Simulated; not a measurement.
Reactions of CH$_{6}$InNOS (`C[O][In]([NH2])[SH]`).

Computed with an electronic-structure code on PBE0-D4/def2-TZVP structures; ΔE is electronic, products minus reactants. CCSD(T)/CBS is the MP2 limit (def2-TZVPP, def2-QZVPP) plus CCSD(T) − MP2 in def2-TZVPP, frozen cores. This one scheme is used for every species, atoms too. DFT in def2-TZVPP. Open shells (•) are unrestricted, without spin–orbit coupling. Spin–orbit coupling would lower the free atoms: a little for C, O, S; strongly for In. Elements past krypton have def2 core potentials. For In outer-core shells are correlated without core-valence functions, so the limit isn't a true one: a few kJ/mol of doubt a bond, and 10 to 20 or more in all where bonds break to atoms. One conformer a species, not always the lowest.

| reaction | CCSD(T)/CBS(def2) (kJ/mol) |
| --- | --- |
| `C[O][In]([NH2])[SH]` + CH₄ → `C[O][In]([CH3])[NH2]` + H₂S | 106 |
| `C[O][In]([NH2])[SH]` + H–F → `C[O][In]([NH2])[F]` + H₂S | 35 |
| `C[O][In]([NH2])[SH]` + H₂O → `[NH2][In]([OH])[SH]` + CH₃OH | -1 |
| `C[O][In]([NH2])[SH]` + CH₄ → `C[O][In]([CH3])[SH]` + NH₃ | ? |
| `C[O][In]([NH2])[SH]` + CH₃OH → `C[O][In]([SH])[O]C` + NH₃ | -11 |
| `C[O][In]([NH2])[SH]` + `NCS` → `CSCN` + `[NH2][In]([OH])[SH]` | ? |
| `C[O][In]([NH2])[SH]` → C• + 6 H• + In• + N• + O• + S• | 3616 |
| `C[O][In]([NH2])[SH]` + H–F → `[NH2][In]([F])[SH]` + CH₃OH | ? |
| `C[O][In]([NH2])[SH]` + H₂S → `C[O][In]([SH])[SH]` + NH₃ | -82 |

Problem. Fill in the missing values. (An estimate is asked.)

Solution. Computed: `C[O][In]([NH2])[SH]` + CH₄ → `C[O][In]([CH3])[SH]` + NH₃: +22.8 kJ/mol; `C[O][In]([NH2])[SH]` + `NCS` → `CSCN` + `[NH2][In]([OH])[SH]`: -70.2 kJ/mol; `C[O][In]([NH2])[SH]` + H–F → `[NH2][In]([F])[SH]` + CH₃OH: -34.6 kJ/mol.

Largest T1 diagnostic: 0.016, for `C[O][In]([NH2])[F]`.

Wall times of runs on species here (2 to 13 atoms): PBE0-D4/def2-TZVPP single point (16 runs), 0.15 to 8.5 s each on 2 to 4 threads, plus one NVIDIA H100 GPU for 3 of the runs; PBE0-D4/def2-TZVP vibrational analysis (15 runs), 0.8 s to 6.7 min each on 2 to 4 threads, plus one NVIDIA H100 GPU for 4 of the runs. They ran on various AMD EPYC and Arm Neoverse processors (where recorded). Some hosts and some GPUs were shared with other jobs. The program was a development build.
